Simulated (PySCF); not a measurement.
SnHEt3, C6H16Sn.
Geometry (PBE0-D3(BJ)/def2-SVP, Å), atoms numbered from 1 in this order:
```xyz
23
C6H16Sn angstrom
Sn    -0.0057   -0.0055    0.3546
H      0.0060   -0.0384    2.0852
C      2.0311    0.2346   -0.3492
C      2.9717   -0.8714    0.1110
H      2.3824    1.2206   -0.0040
H      1.9887    0.2864   -1.4495
H      3.9974   -0.7221   -0.2653
H      3.0348   -0.9222    1.2098
H      2.6418   -1.8627   -0.2398
C     -1.2271    1.6582   -0.3084
C     -0.7354    3.0142    0.1805
H     -2.2571    1.4664    0.0329
H     -1.2533    1.6205   -1.4100
H     -1.3788    3.8372   -0.1742
H     -0.7171    3.0699    1.2807
H      0.2865    3.2321   -0.1699
C     -0.8365   -1.8745   -0.3652
C     -2.2439   -2.1541    0.1462
H     -0.1422   -2.6787   -0.0716
H     -0.8173   -1.8342   -1.4668
H     -2.6374   -3.1123   -0.2332
H     -2.2767   -2.2044    1.2462
H     -2.9547   -1.3700   -0.1616
```

Computed, not measured: PySCF, TDDFT wB97X-D/def2-SVPD, vertical, gas phase, core orbitals frozen in the response, def2 core potentials past Kr. Spin–orbit coupling is left out.

Ground-to-excited transition dipoles (e·a0, same axes as the geometry; the sign carries no meaning), for the states with f of 0.002 or more among the lowest 10:

| state | E (hartree) | μx | μy | μz |
| --- | --- | --- | --- | --- |
| S1 | 0.2589 | 0.593 | 0.004 | -0.004 |
| S2 | 0.2590 | -0.001 | -0.590 | -0.008 |
| S4 | 0.2711 | 0.003 | -0.004 | 0.300 |
| S5 | 0.2757 | -0.215 | 0.045 | 0.002 |
| S6 | 0.2758 | 0.043 | 0.210 | -0.004 |
| S7 | 0.2879 | 0.042 | 0.462 | 0.011 |
| S8 | 0.2881 | -0.468 | 0.052 | -0.005 |
| S9 | 0.2931 | -0.743 | -0.426 | 0.005 |
| S10 | 0.2932 | 0.424 | -0.750 | -0.037 |

Task: What oscillator strength does each state have?

Result: f = (2/3) ΔE |μ|² with ΔE in hartree (27.2114 eV).

| state | \|μ\|² (au) | \|μ\| (D) | f |
| --- | --- | --- | --- |
| S1 | 0.352 | 1.51 | 0.061 |
| S2 | 0.348 | 1.50 | 0.060 |
| S4 | 0.090 | 0.76 | 0.016 |
| S5 | 0.048 | 0.56 | 0.009 |
| S6 | 0.046 | 0.55 | 0.008 |
| S7 | 0.215 | 1.18 | 0.041 |
| S8 | 0.222 | 1.20 | 0.043 |
| S9 | 0.734 | 2.18 | 0.143 |
| S10 | 0.743 | 2.19 | 0.145 |

Task: What is the point group, and which symmetry does each of these states have?

Result: C3. The ground state is totally symmetric, so the direction of μ fixes the label. Polarised along the main axis, so A: S4. Polarised across the main axis, so E: S1, S2, S5, S6, S7, S8, S9 and S10.

Task: What peak molar absorption coefficient would the strongest computed level give as a lone Gaussian band 0.5 eV wide at half height?

Result: ε(max) = 2.175×10⁸ f / FWHM, with the width in cm⁻¹. S9/S10 (f summed): 2.175×10⁸ × 0.2887 / 4033 ≈ 16000 L mol⁻¹ cm⁻¹.

S1/S2, S5/S6, S7/S8 and S9/S10 coincide within about 0.01 eV; within a degenerate level the directions of the single components are arbitrary.

Time: 2.2 min wall (with the writing of density and orbital grids); peak memory 1.6 GiB. Hardware: one thread of an Arm Neoverse V1 (shared host).

One conformer stands for the species.
